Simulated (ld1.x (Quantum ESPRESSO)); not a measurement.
cobalt (Co): ultrasoft pseudisation with PBE, non-relativistic reference atom.

Input for ld1.x (Quantum ESPRESSO) 7.5:

```
&input
   title='Co', zed=27., rel=0, dft='PBE', iswitch=3,
   config='[Ar] 3d7 4s2 4p0',
   nld=3, rlderiv=1.85, eminld=-9.0, emaxld=5.0, deld=0.04
 /
 &inputp
   pseudotype=3, tm=.true., lloc=-2, rcloc=0.70,
   nlcc=.true.,
   which_augfun='PSQ', rmatch_augfun=0.50,
   file_pseudopw='Co.UPF', file_wfcaegen='ae.wfc', file_wfcncgen='nc.wfc', file_beta='beta', file_chi='chi', file_wfcusgen='us.wfc'
 /
6
3S  1  0   2.00   0.00  1.25  1.35  0.0
4S  2  0   2.00   0.00  1.25  1.35  0.0
3P  2  1   6.00   0.00  1.25  1.70  0.0
4P  3  1   0.00   0.00  1.25  1.70  0.0
3D  3  2   7.00   0.00  0.70  0.90  0.0
3D  3  2   0.00   1.50  0.70  0.90  0.0
 &test
   configts(1)='3s2 3p6 3d7 4s2 4p0'
 /
```

Command:

```bash
ld1.x < Co.in > Co.out
```

Output (shortened: banner, matrices, multipoles, cross overlaps and the repeated all-electron block are left out):

```
[... start of the log left out ...]
     s(2P/2P) =  1.000000  <r> =   0.2262  <r2> =    0.0628  r(max) =   0.1723
     s(3S/3S) =  1.000000  <r> =   0.7829  <r2> =    0.7079  r(max) =   0.6731
     s(3P/3P) =  1.000000  <r> =   0.8199  <r2> =    0.7937  r(max) =   0.6816
     s(3D/3D) =  1.000000  <r> =   1.0634  <r2> =    1.5308  r(max) =   0.6648
     s(4S/4S) =  1.000000  <r> =   2.9327  <r2> =   10.0501  r(max) =   2.3494
     s(4P/4P) =  1.000000  <r> =   4.4206  <r2> =   23.7064  r(max) =   3.2517

     ------------------------ End of All-electron run ------------------------

     --------------------- Generating US pseudopotential ---------------------

      Generating local potential from pseudized AE potential:
      Matching radius rcloc =   0.7000
      Enforcing V''(0)=0 (lloc=-2)

      Local pseudo, rcloc= 0.708 Estimated cut-off energy=    60.99 Ry

      Computing core charge for nlcc:

       r > 0.37 : true rho core
       r < 0.37 : rho core = a sin(br)/r    a=  56.18  b=   7.10

      Integrated core pseudo-charge :   3.98
      Wfc-us  3S rcutus= 1.355  Estimated cut-off energy=    29.77 Ry
      Wfc-us  4S rcutus= 1.355  Estimated cut-off energy=    61.09 Ry
      Wfc-us  3P rcutus= 1.698  Estimated cut-off energy=    30.27 Ry
      Wfc-us  4P rcutus= 1.698  Estimated cut-off energy=    57.41 Ry
      Wfc-us  3D rcutus= 0.909  Estimated cut-off energy=   136.95 Ry
      Wfc-us  3D rcutus= 0.909  Estimated cut-off energy=   145.36 Ry

 %%%%%%%%%%%%%%%%%%%%%%%%%%%%%%%%%%%%%%%%%%%%%%%%%%%%%%%%%%%%%%%%%%%%%%%%%%%%%%
     Error in routine find_q (1):
     problem finding q
 %%%%%%%%%%%%%%%%%%%%%%%%%%%%%%%%%%%%%%%%%%%%%%%%%%%%%%%%%%%%%%%%%%%%%%%%%%%%%%

     stopping ...
```

The run stopped because no Bessel wave vectors were found that match the logarithmic derivative at the chosen radius.

The run took about 0.12 s on one core of a shared server CPU.
